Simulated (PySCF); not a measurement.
Isomers of C6H9GaO2, one conformer each; single-point electronic energies without zero-point terms and without any empirical dispersion term.

Computed with PySCF at PBE0/pcSseg-1, non-relativistic, each on one gas-phase PBE0-D3(BJ)/def2-SVP geometry that isn't relaxed in the solvent. The solvent is an IEF-PCM continuum (Bondi radii, 1.10 Å for H, scaled by 1.2). The model holds no explicit solvent molecules, cavitation or dispersion. Spin–orbit coupling is left out although an atom past zinc is present.

| isomer | relative energy, gas (kcal/mol) | dipole (D) |
| --- | --- | --- |
| `C=C[CH2][Ga@@H-]1[O]C=CC=[O+]1` | 0.0 | 2.46 |
| `C1=C[O][Ga@@H-]([CH]2CC2)[O+]=C1` | 4.3 | 2.62 |

**Question.** How do the relative energies look in cyclohexane (ε = 2.017)?

**Answer.** 
```tsv
isomer	relative energy, solvent (kcal/mol)	E(solvent) − E(gas) (kcal/mol)	dipole in solvent (D)
`C=C[CH2][Ga@@H-]1[O]C=CC=[O+]1`	0.0	-2.1	2.70
`C1=C[O][Ga@@H-]([CH]2CC2)[O+]=C1`	4.5	-1.9	2.93
```

The order is unchanged. Conformers: `[CH2:1]=[CH:2][CH2:3][Ga@@H-:4]1[O:5][CH:6]=[CH:7][CH:8]=[O+:9]1` with C1–C2–C3–Ga4 97°, C2–C3–Ga4–O5 41°; `[CH:1]1=[CH:2][O:3][Ga@@H-:4]([CH:5]2[CH2:6][CH2:7]2)[O+:8]=[CH:9]1` with O3–Ga4–C5–C6 47°. `C=C[CH2][Ga@@H-]1[O]C=CC=[O+]1` gains most from the continuum, while `C1=C[O][Ga@@H-]([CH]2CC2)[O+]=C1` has the largest gas-phase dipole. The gains span 0.2 kcal/mol, the gas-phase energies 4.3 kcal/mol.

Run times: 4 timed runs behind this (PBE0/pcSseg-1 NMR shielding; inputs of 18 atoms) needed 33 to 45 s of wall time each, on one thread of Arm Neoverse V1 or Intel Xeon 6975P-C. The hosts were shared with other jobs, which can slow a run.
